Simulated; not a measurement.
Calculated with an electronic-structure code (gas phase, PBE0-D4/def2-TZVP geometries, no zero-point term in ΔE). CBS: MP2 limit from def2 TZ/QZ plus the TZ coupled-cluster correction, frozen cores. This one scheme is used for every species. DFT in def2-TZVPP. Each species was taken in one conformer, which may not be the lowest.

`OBC(F)Cl` + `F[SiH]([SiH3])Cl` → `OB[Si](F)([SiH3])Cl` + `FCCl`  (formal exchange of groups at a B–C bond)

```json
{"level": "PBE-D4", "ΔE (kJ/mol)": "22.6"}
{"level": "PBE0-D4", "ΔE (kJ/mol)": "23.8"}
{"level": "ωB97X-V", "ΔE (kJ/mol)": "28.5"}
{"level": "PBE", "ΔE (kJ/mol)": "24.1"}
{"level": "SCS-MP2/def2-TZVPP", "ΔE (kJ/mol)": "31.9"}
{"level": "CCSD(T)/def2-TZVPP", "ΔE (kJ/mol)": "30.0"}
{"level": "MP2/CBS(def2)", "ΔE (kJ/mol)": "32.7"}
{"level": "CCSD/CBS(def2)", "ΔE (kJ/mol)": "29.6"}
```

Problem. What does CCSD(T)/CBS give? (Best estimate.)

Solution. Computed: +29.8 kJ/mol. The listed levels differ from it by -7.2, -6.0, -1.3, -5.7, 2.1, 0.2, 2.9, -0.2 kJ/mol.

Largest T1 diagnostic among the species: 0.013.

CCSD(T)/CBS has its own doubt, a few kJ/mol and more with outer-core shells, so smaller differences from it don't rank the levels.

Wall-clock times of runs on species here (5 to 11 atoms): PBE-D4/def2-TZVPP single point (4 runs), 0.7 to 3.5 s each; PBE0-D4/def2-TZVP vibrational analysis (3 runs), 9.5 s to 2.4 min each. They ran on 2 to 4 threads of Arm Neoverse V1 or Arm Neoverse V2 (where recorded). Some hosts were shared, and the program was a development build.
